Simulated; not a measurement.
Reactions of C$_{2}$H$_{5}$ClOSi (`OC([SiH3])=CCl`).

Gas-phase electronic energies from the program, PBE0-D4/def2-TZVP geometries. CCSD(T)/CBS adds triple-zeta CCSD(T) − MP2 to the extrapolated MP2 energy (def2 sets, frozen cores). Double bonds are as drawn, so ΔE can hold a change between cis and trans. For As, Ga, Ge outer-core shells are correlated without core-valence functions, which leaves a few kJ/mol of doubt a bond. Scalar relativity is left out up to krypton. One conformer a species, not always the lowest. Close contacts that the SMILES don't draw, and that count in the energies: H···Al 1.98 Å in `[CH3][AlH][SiH2]S[SiH3]`.

Q: Order these by ΔE at CCSD(T)/CBS, lowest first. (Best estimate.)
A. `O/C([SiH3])=C\Cl` + `[CH3][AlH][SiH2]S` → `[CH3][AlH][SiH2]S[SiH3]` + `O/C=C\Cl`
B. `O/C([SiH3])=C\Cl` + `OB(F)[SiH2][SiH3]` → `O[SiH2]/C(O)=C\Cl` + `FB[SiH2][SiH3]`
C. `O/C([SiH3])=C\Cl` + `C#CC(=C)O` → `C#CC(=C)[SiH3]` + `OC(O)=CCl`
D. `O/C([SiH3])=C\Cl` + `O[AsH2]` → `O[AsH][SiH3]` + `O/C=C\Cl`
E. `O/C([SiH3])=C\Cl` + `C=[N][GaH][CH3]` → `[CH3][GaH]/[N]=C\[SiH3]` + `O/C=C\Cl`
F. `O/C([SiH3])=C\Cl` + `C[SiH2][SiH2]F` → `C[SiH2][SiH](F)[SiH3]` + `O/C=C\Cl`
G. `O/C([SiH3])=C\Cl` + `[OH][GeH2][SH]` → `[SiH3][O][GeH2][SH]` + `O/C=C\Cl`

A: G (-100.9 kJ/mol), A (-81.2 kJ/mol), D (-23.1 kJ/mol), C (-14.4 kJ/mol), F (+0.6 kJ/mol), E (+9.0 kJ/mol), B (+76.3 kJ/mol).

Largest T1 diagnostic: 0.015, for `[CH3][GaH]/[N]=C\[SiH3]`.

Wall-clock times of runs on species here (5 to 14 atoms): PBE0-D4/def2-TZVP relaxation (18 runs), 8 to 89 s each on 2 to 4 threads, plus one NVIDIA H100 GPU for 2 of the runs; PBE0-D4/def2-TZVP vibrational analysis (9 runs), 28 s to 3.8 min each on 2 to 4 threads. They ran on various AMD EPYC, Arm Neoverse and Intel Xeon processors (where recorded). Some hosts and some GPUs were shared, so the times are rough. The program was a development build.
